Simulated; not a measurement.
Total energies of Ru(C5H4Me)(CO)2(GeH3) (C8H10GeO2Ru) from the program at PBE0-D4/def2-SVP, gas phase (1 Eh = 27.2114 eV = 2625.5 kJ/mol). The reference geometry is relaxed at r2SCAN-D4/def2-SVP.

```
                 state                       geometry  energy (Eh)
      charge 0 singlet                      reference  -2631.95530
      charge 1 doublet                      reference  -2631.65239
     charge -1 doublet                      reference  -2631.93231
      charge 0 triplet  relaxed at r2SCAN-D4/def2-SVP  -2631.85494
free Ru atom (quintet)                              –    -94.77040
 free C atom (triplet)                              –    -37.76066
 free H atom (doublet)                              –     -0.50029
 free O atom (triplet)                              –    -74.92490
free Ge atom (triplet)                              –  -2076.39507
```

In the def2 sets Ru takes a core potential; there is no spin–orbit coupling.

Task: Work out the vertical ionisation energy to the doublet.

Result: E(charge 1 doublet) − E(charge 0 singlet) = -2631.65239 − (-2631.95530) = 0.30291 Eh = 8.24 eV. For comparison, −ε of the highest occupied level is 6.69 eV at this level, 1.55 eV less.

Task: Work out the vertical electron affinity, to the doublet.

Result: E(charge 0 singlet) − E(charge -1 doublet) = -2631.95530 − (-2631.93231) = -0.02299 Eh = -0.63 eV; negative, so the extra electron isn't bound. The basis lacks diffuse functions, which makes affinities too small.

Task: Give the fundamental gap IE − EA, the Mulliken electronegativity (IE + EA)/2 and the hardness (IE − EA)/2.

Result: From the values in Eh: IE − EA = 0.30291 − (-0.02299) = 0.32590 Eh = 8.87 eV; (IE + EA)/2 = 3.81 eV; (IE − EA)/2 = 4.43 eV. The HOMO–LUMO gap of the same run is 5.89 eV, 2.98 eV smaller than the fundamental gap.

Task: Which of the charge 0 states is lowest, and how far above it are the others?

Result: The singlet. triplet: -2631.85494 − (-2631.95530) = 0.10036 Eh = 263.5 kJ/mol. A quintet, which d6 allows, wasn't run and may lie lower.

Task: What is the binding energy per atom against free atoms?

Result: Atoms: 1 × (-94.77040) + 8 × (-37.76066) + 10 × (-0.50029) + 2 × (-74.92490) + 1 × (-2076.39507) = -2628.10345 Eh. Binding: -2628.10345 − (-2631.95530) = 3.85185 Eh = 104.81 eV, or 4.76 eV for each of 22 atoms (no zero-point energy, no counterpoise term).

At PBE0-D4/def2-SVP the highest occupied level of the charge -1 doublet lies above zero (up to 2.08 eV). By energy differences it is unbound by 0.63 eV (vertical, against the charge 0 singlet, at PBE0-D4/def2-SVP) and held by the finite basis.

Timing: 4 timed runs behind this (PBE0-D4/def2-SVP single point; inputs of 22 atoms) took 9.5 to 31 s of wall time each, on 4 threads of Arm Neoverse V2. Launch command: `dft run in.yaml --threads 4 --pin off --events-out ev --progress --plain --max-ram 6963MiB`. The hosts were shared with other jobs. The program was a development build.
